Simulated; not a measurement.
All-electron atom: Pb3+ in [Xe] 4f14 5d8 6s1 7s2 (not the ground configuration). Method: scalar-relativistic Kohn-Sham, PBE, spin-unpolarised, spherical densities, finite nucleus; Fermi nuclear charge, rms radius 5.5012 fm; computed with a radial shooting solver on a logarithmic mesh with Libxc functionals.

Unscreened Slater integrals over Kohn-Sham orbitals (eV). Empty in this configuration: 6p.

\begin{tabular}{lr}
integral & value \\ \hline
F0(7s,7s) & 6.1889 \\
F0(7s,6s) & 7.5187 \\
G0(7s,6s) & 0.45674 \\
F0(7s,5d) & 7.9616 \\
G2(7s,5d) & 0.47214 \\
F0(7s,5p) & 8.1076 \\
G1(7s,5p) & 0.27741 \\
F0(7s,6p) & 7.2755 \\
G1(7s,6p) & 0.93092 \\
F0(6s,6s) & 12.617 \\
F0(6s,5d) & 14.715 \\
G2(6s,5d) & 3.0939 \\
F0(6s,5p) & 15.327 \\
G1(6s,5p) & 1.3503 \\
F0(6s,6p) & 11.342 \\
G1(6s,6p) & 7.1646 \\
F0(5d,5d) & 20.209 \\
F2(5d,5d) & 10.707 \\
F4(5d,5d) & 7.2091 \\
F0(5d,5p) & 22.292 \\
F2(5d,5p) & 11.440 \\
G1(5d,5p) & 14.018 \\
G3(5d,5p) & 8.7711 \\
F0(5d,6p) & 12.648 \\
F2(5d,6p) & 4.4347 \\
G1(5d,6p) & 1.6426 \\
G3(5d,6p) & 1.4772 \\
F0(5p,5p) & 25.370 \\
F2(5p,5p) & 13.725 \\
F0(5p,6p) & 13.051 \\
F2(5p,6p) & 3.5948 \\
G0(5p,6p) & 0.65788 \\
G2(5p,6p) & 0.90807 \\
F0(6p,6p) & 10.462 \\
F2(6p,6p) & 5.7332 \\
\end{tabular}

Derived for the open shells (J is the average intra-shell exchange parameter used in DFT+U). 5d: Racah B = F2/49 - 5 F4/441 = 0.1368 eV, C = 35 F4/441 = 0.5721 eV, C/B = 4.18, F4/F2 = 0.673, J = (F2 + F4)/14 = 1.280 eV.

Cost: the calculation behind this needed 0.18 s on one thread (processor not recorded).
